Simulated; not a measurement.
Problem. The mean radii <r> (bohr) of the occupied orbitals of an atom or ion are listed with their occupations. All-electron calculation, scalar-relativistic Kohn-Sham, PBE, spin-unpolarised, spherical densities, point nucleus. Program: a radial shooting solver on a logarithmic mesh with Libxc functionals.

| orbital | occ. | <r> |
|---|---|---|
| 1s | 2 | 0.01044 |
| 2s | 2 | 0.04387 |
| 2p | 6 | 0.04359 |
| 3s | 2 | 0.1142 |
| 3p | 6 | 0.1232 |
| 3d | 10 | 0.1133 |
| 4s | 2 | 0.2440 |
| 4p | 6 | 0.2718 |
| 4d | 10 | 0.2806 |
| 4f | 14 | 0.2675 |
| 5s | 2 | 0.4841 |
| 5p | 6 | 0.5556 |
| 5d | 10 | 0.6251 |
| 6s | 2 | 0.9598 |
| 5f | 10 | 0.7379 |
| 6p | 6 | 1.135 |

Name the element and its charge.

Solution. Z = 108, hassium, charge +12: Hs12+ in [Rn] 5f10. The 1s radius gives Z: for a bare nucleus <r> = (2 gamma + 1)/(2Z) with gamma = sqrt(1 - (Z/c)^2), 0.01033 bohr for Z = 108, and screening makes it slightly larger (0.01044 here). The occupations add up to 96, and the charge is Z minus that.

Run time: the run behind this took 0.26 s (wall time) on one thread (processor not recorded).
